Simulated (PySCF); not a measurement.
# Distorted geometries of [Bi(NCO)4]−

[Bi(NCO)4]− (singlet; a saddle point, relaxed within its symmetry). PySCF 2.14.0, RKS BP86, Bi def2-SVP with ECP60, N def2-SVP, C def2-SVP, O def2-SVP; non-relativistic Hamiltonian with scalar-relativistic core potentials where named; density fitting; no spin-orbit coupling. Relaxed geometry:

```xyz
13

Bi    0.0000    0.0000    0.0000
N     2.2787   -0.5844    0.0000
C     3.3952   -0.0951    0.0000
O     4.5155    0.3335    0.0000
N     0.5844    2.2787    0.0000
C     0.0951    3.3952    0.0000
O    -0.3335    4.5155    0.0000
N    -2.2787    0.5844    0.0000
C    -3.3952    0.0951    0.0000
O    -4.5155   -0.3335    0.0000
N    -0.5844   -2.2787    0.0000
C    -0.0951   -3.3952    0.0000
O     0.3335   -4.5155    0.0000
```

Order these distorted geometries by energy above the relaxed one, lowest first.
A.
```xyz
13

Bi    0.0109    0.0643   -0.3432
N     2.1662   -0.7589    0.1425
C     3.5296   -0.0397    0.0238
O     4.8510    0.2051   -0.0501
N     0.5202    2.3615   -0.0678
C    -0.0328    3.6140    0.0201
O    -0.6625    4.6772   -0.1949
N    -2.2182    0.5995    0.1585
C    -3.2361   -0.0349    0.0619
O    -4.3751   -0.2400    0.2236
N    -0.7874   -2.3754    0.0134
C    -0.1677   -3.5470   -0.0257
O     0.4019   -4.5256    0.0377
```
B.
```xyz
13

Bi    0.0582    0.0102    0.0755
N     2.2299   -0.6008    0.0013
C     3.4279   -0.1920   -0.0072
O     4.4924    0.3376    0.0018
N     0.5281    2.1871    0.1351
C     0.1344    3.4055   -0.0794
O    -0.2915    4.6906    0.0062
N    -2.2752    0.6397   -0.0026
C    -3.4065    0.0498   -0.1005
O    -4.5263   -0.3509    0.0941
N    -0.6516   -2.3466    0.0536
C    -0.1252   -3.3398   -0.0271
O     0.4056   -4.4902   -0.1507
```
C.
```xyz
13

Bi   -0.0298    0.1954   -0.2521
N     2.4541   -0.5796   -0.0272
C     3.5020   -0.0539    0.1464
O     4.4981    0.0894   -0.0291
N     0.5468    2.1874    0.0153
C     0.3101    3.2766    0.0102
O    -0.5291    4.4899    0.0771
N    -2.4128    0.6849   -0.0538
C    -3.2456    0.0889   -0.2174
O    -4.5354   -0.1879   -0.1057
N    -0.5964   -2.4303    0.1953
C    -0.2073   -3.3396    0.0280
O     0.2455   -4.4212    0.2130
```

B (2.27 eV), A (5.28 eV), C (12.87 eV).

Which forces (eV/Å) act in the one that lies 5.28 eV up?


```
Bi  -0.70 -0.50 -0.10
N    8.52  4.34 -0.61
C    0.06 -3.03  0.35
O   -8.63 -1.40  0.44
N   -2.69  7.19  0.84
C    0.16 -4.43 -2.19
O    2.61 -3.43  1.27
N    3.30  0.41 -0.58
C    0.23  1.43  1.12
O   -3.20 -1.90 -0.41
N    2.61 -4.23 -0.55
C   -5.17 11.49  0.27
O    2.91 -5.94  0.13
```
Forces carry noise of the integration grid, about 0.01 to 0.03 eV/Å.

Run times: 4 timed runs behind this (inputs of 13 atoms) took 12 s to 2.4 min of wall time each, on 4 threads of Arm Neoverse V1. The hosts were shared with other jobs.
